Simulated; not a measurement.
Values are calculated unless marked as measured or tabulated.
All-electron atom: Pm4+ in [Xe] 4f3.

Code: a radial shooting solver on a logarithmic mesh with Libxc functionals. Model: scalar-relativistic Kohn-Sham, PBE, spin-polarised, spherical densities, point nucleus; open shells are filled with parallel spins first (spin-orbit coupling, left out, can overturn this in heavy ions).

Energy parts (eV):
| part | energy |
|---|---|
| total | -272594.21 |
| kinetic | 290783.70 |
| electron-nucleus | -659947.14 |
| Hartree | 102743.84 |
| exchange-correlation | -6174.62 |

Orbitals (lengths in bohr, moments of r in powers of bohr):
| orbital | occ. | eigenvalue (eV) | <r^4> | <1/r> |
|---|---|---|---|---|
| 1s down | 1 | -45075.25 | 1.417e-06 | 67.43 |
| 1s up | 1 | -45075.25 | 1.417e-06 | 67.43 |
| 2s up | 1 | -7372.421 | 0.0002296 | 15.59 |
| 2s down | 1 | -7372.407 | 0.0002296 | 15.59 |
| 2p up | 3 | -6588.772 | 0.0001697 | 14.67 |
| 2p down | 3 | -6588.763 | 0.0001697 | 14.67 |
| 3s up | 1 | -1650.678 | 0.009092 | 5.693 |
| 3s down | 1 | -1649.605 | 0.009074 | 5.696 |
| 3p up | 3 | -1404.671 | 0.009509 | 5.372 |
| 3p down | 3 | -1403.604 | 0.009486 | 5.376 |
| 3d up | 5 | -1067.446 | 0.007730 | 5.098 |
| 3d down | 5 | -1066.623 | 0.007703 | 5.101 |
| 4s up | 1 | -371.1290 | 0.2245 | 2.397 |
| 4s down | 1 | -368.4162 | 0.2245 | 2.397 |
| 4p up | 3 | -290.0272 | 0.2920 | 2.211 |
| 4p down | 3 | -287.3214 | 0.2923 | 2.210 |
| 4d up | 5 | -175.3786 | 0.4607 | 1.947 |
| 4d down | 5 | -172.6941 | 0.4637 | 1.945 |
| 5s up | 1 | -85.6925 | 6.243 | 0.9737 |
| 5s down | 1 | -84.3099 | 6.441 | 0.9641 |
| 5p up | 3 | -64.2212 | 10.50 | 0.8494 |
| 5p down | 3 | -63.1845 | 10.88 | 0.8394 |
| 4f up | 3 | -51.9240 | 1.962 | 1.462 |
| 4f down | 0 | -49.4763 | 2.154 | 1.449 |
| 5d up | 0 | -36.7672 | 32.52 | 0.6379 |
| 5d down | 0 | -36.2351 | 34.02 | 0.6288 |
| 6s up | 0 | -30.8664 | 127.6 | 0.4392 |
| 6s down | 0 | -30.5972 | 131.2 | 0.4363 |

The highest occupied level is 4f up at -51.924 eV. Spin moment in Bohr magnetons: 3.

Timing: the calculation behind this took 0.28 s on one thread (processor not recorded).
